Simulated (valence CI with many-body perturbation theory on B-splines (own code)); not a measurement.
# Hs LXXXVI: magnetic and hyperfine properties of the levels

Level of theory: configuration interaction combined with many-body perturbation theory (CI+MBPT): five valence electrons over a frozen Dirac-Fock core [Ar], radial functions for each j: 7 s, 7 p, 8 d, 6 f, 4 g, 1 h, with the one-electron correlation potential Σ1 (screened to all orders), the two-electron term Σ2, the three-electron term Σ3, Breit, model QED; selected single and double excitations, second order for the rest, scaled by the run's own slope (own B-spline code, finite nucleus).

The last digits are not significant, and no measured levels were compared; by estimate large intervals hold to a few tenths of a per cent, small ones and those within an open d or f shell to about a per cent. Excitations out of the core, of the other parity, are not computed and may begin above about 421 eV (a cautious bound); beyond it only levels of the ground parity were kept, without lifetimes. Only levels of the ground parity were solved; by the run's estimate the other parity begins above the list, which can be wrong where configurations are misplaced.

A/g_I is the dipole constant over the nuclear g factor μ/I (μ in nuclear magnetons, uniformly magnetised nucleus), B/Q the quadrupole constant per barn. Both hold the static response of the core; the bare values leave it out. Large factors of s and p1/2 electrons are usually good to 5 to 10 %; those of open d and f shells near neutrality can be off by tens of per cent, and small factors of p3/2, d and f electrons come from cancelling terms and can be off by a factor of two or in sign, in half-filled shells by more. B is blank for J = 1/2, where it vanishes, and for nearly pure S terms. Energies count from the lowest level.

Levels are named by their leading jj configuration (3d3/2^4 stands for four electrons in 3d with j = 3/2), which in mixed levels can hold well under half, so a name can repeat and another be missing. Letters in brackets count levels of one name in rising energy.

| Level | E (eV) | g | A/g_I (MHz) | A/g_I bare | B/Q (MHz/b) | B/Q bare |
| --- | --- | --- | --- | --- | --- | --- |
| (3d3/2^4 3d5/2) J=5/2 | 0.00 | 1.192 | 144000 | 149000 | 311000 | 308000 |
| (3d3/2^3 3d5/2^2) J=5/2 [a] | 400.34 | 1.286 | 77700 | 82900 | 89900 | 88500 |
| (3d3/2^3 3d5/2^2) J=11/2 | 414.36 | 1.067 | 222000 | 225000 | -65800 | -68100 |
| (3d3/2^3 3d5/2^2) J=7/2 [a] | 415.88 | 1.146 | 165000 | 168000 | 324000 | 323000 |
| (3d3/2^3 3d5/2^2) J=3/2 [a] | 421.63 | 1.074 | 227000 | 230000 | 272000 | 272000 |
| (3d3/2^3 3d5/2^2) J=9/2 | 426.67 | 1.106 | 194000 | 197000 | 346000 | 345000 |
| (3d3/2^3 3d5/2^2) J=5/2 [b] | 435.16 | 1.102 | 199000 | 202000 | -39900 | -39500 |
| (3d3/2^3 3d5/2^2) J=7/2 [b] | 441.28 | 1.039 | 242000 | 245000 | -373000 | -372000 |
| (3d3/2^3 3d5/2^2) J=1/2 | 446.71 | 1.645 | -137000 | -128000 |  |  |
| (3d3/2^3 3d5/2^2) J=3/2 [b] | 476.59 | 0.801 | 395000 | 395000 | -395000 | -394000 |
| (3d3/2^2 3d5/2^3) J=5/2 | 815.37 | 1.327 | 40600 | 45900 | 6300 | 6320 |
| (3d3/2^2 3d5/2^3) J=11/2 | 825.72 | 1.076 | 213000 | 216000 | 1720 | 1750 |
| (3d3/2^2 3d5/2^3) J=7/2 | 828.79 | 1.193 | 134000 | 138000 | -3730 | -3730 |
| (3d3/2^2 3d5/2^3) J=9/2 | 830.33 | 1.124 | 181000 | 184000 | -10600 | -10600 |
| (3d3/2^2 3d5/2^3) J=13/2 | 830.77 | 1.049 | 232000 | 235000 | 96.1 | 120 |

Time and hardware: the run behind this took 36 s on one thread of Intel Xeon at 2.3 GHz. The host was shared with other jobs.
